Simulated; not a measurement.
Program: an electronic-structure code.

Input file:

```yaml
crystal:
  periodic: [false, false, false]
  atoms:
    - { symbol: Al, position_ang: [0.0314, -0.384, -0.9075] }
    - { symbol: H, position_ang: [1.7045, 0.6744, -0.6052] }
    - { symbol: C, position_ang: [0.1797, -2.249, -0.2406] }
    - { symbol: "N", position_ang: [-0.6963, 0.2015, -2.4193] }
    - { symbol: H, position_ang: [1.0058, 1.0639, -0.0285] }
    - { symbol: "N", position_ang: [-0.1594, 1.2358, 0.6236] }
    - { symbol: C, position_ang: [-0.0898, 1.1314, 2.0667] }
    - { symbol: H, position_ang: [1.2257, -2.5208, -0.0711] }
    - { symbol: H, position_ang: [-0.3437, -2.4219, 0.7027] }
    - { symbol: H, position_ang: [-0.2224, -2.963, -0.9642] }
    - { symbol: H, position_ang: [-0.7647, -0.2898, -3.3001] }
    - { symbol: H, position_ang: [-1.0454, 1.1398, -2.5645] }
    - { symbol: H, position_ang: [-0.631, 2.0926, 0.3554] }
    - { symbol: H, position_ang: [0.3637, 0.1746, 2.3281] }
    - { symbol: H, position_ang: [0.524, 1.9343, 2.4973] }
    - { symbol: H, position_ang: [-1.0821, 1.1801, 2.5274] }
magnetization:
  spin_polarized: true
  initial_magnetization: 1
basis:
  gaussian: { orbitals: STO-3G }
hamiltonian:
  xc: pbe
  dispersion: d4
md:
  timestep: 0.5
  n_steps: 25
  ensemble: nve
  temperature: 100.0
  initial_velocities: maxwell_boltzmann
  seed: 670145
```

Launched with:

```bash
$ dft run input.yaml --threads 1 --pin off --max-ram 2048MiB --backend cpu --events-out ev --progress --plain --runs-dir out
```

Question: Does this input run?

Answer: The program refused the input.

```
Error: a molecule whose nuclei and cores have a total charge of 50 cannot have a net charge of 0 together with 1 unpaired electrons
```

The PBE-D4/STO-3G dynamics run behind this (16 atoms in its input) lasted 0.04 s of wall time on one thread of Arm Neoverse V1. The host was shared, and the program was a development build.
